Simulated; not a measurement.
Start from `C=CC(C)Cl` and change one atom or group to get `C=CC(Cl)Br`.

PBE0-D4/def2-TZVP geometries, multiplicity 1. Each molecule was computed in one conformer, which needn't be the lowest.

Scalar relativity is left out up to krypton.

```json
{"property": "HOMO–LUMO gap (ωB97M-V/def2-TZVPP) / eV", "`C=CC(C)Cl`": "11.84"}
{"property": "HOMO energy (PBE0/def2-TZVPP) / eV", "`C=CC(C)Cl`": "-7.81"}
{"property": "size of the dipole moment (B3LYP/def2-TZVPP) / D", "`C=CC(C)Cl`": "2.01"}
{"property": "size of the dipole moment (PBE/def2-TZVPP) / D", "`C=CC(C)Cl`": "1.94"}
{"property": "size of the dipole moment (ωB97M-V/def2-TZVPP) / D", "`C=CC(C)Cl`": "2.02"}
{"property": "HOMO energy (PBE/def2-TZVPP) / eV", "`C=CC(C)Cl`": "-6.63"}
```

**Question.** What does the change do to each property? (Estimate.)

**Answer.** The calculation gave: 
```tsv
property	`C=CC(Cl)Br`	shift
HOMO–LUMO gap (ωB97M-V/def2-TZVPP) / eV	11.23	-0.61
HOMO energy (PBE0/def2-TZVPP) / eV	-7.94	-0.13
size of the dipole moment (B3LYP/def2-TZVPP) / D	2.00	-0.01
size of the dipole moment (PBE/def2-TZVPP) / D	1.92	-0.02
size of the dipole moment (ωB97M-V/def2-TZVPP) / D	2.02	0.00
HOMO energy (PBE/def2-TZVPP) / eV	-6.71	-0.08
```

With PBE0 the HOMO falls by 0.13 eV and the LUMO falls by 0.70 eV, so the gap narrows by about 0.57 eV. PBE moves the HOMO by -0.08 eV and ωB97M-V by -0.10 eV. The zero-point energy changes by -99.4 kJ/mol with -9 modes. Dipoles are sizes alone; their direction can turn.

B3LYP here is the variant with VWN-RPA as its local correlation; programs differ in this.

Spin–orbit coupling is left out; it splits and shifts lone-pair levels of the heavy atoms by tenths of an eV.

Positive LUMOs are unbound, so they and the gaps depend on the basis.

Wall-clock times of runs on species here (9 to 12 atoms): PBE0-D4/def2-TZVPP single point (2 runs), 2.1 to 3.2 s each; B97M-V/def2-TZVPP single point (2 runs), 4.6 to 10 s each; wB97M-V/def2-TZVPP single point (2 runs), 7 to 11 s each; PBE0-D4/def2-TZVP relaxation (2 runs), 23 to 30 s each; PBE0-D4/def2-TZVP vibrational analysis (2 runs), 97 s to 2.8 min each. They ran on 4 threads of Arm Neoverse V1 (where recorded). Some hosts were shared with other jobs. The program was a development build.
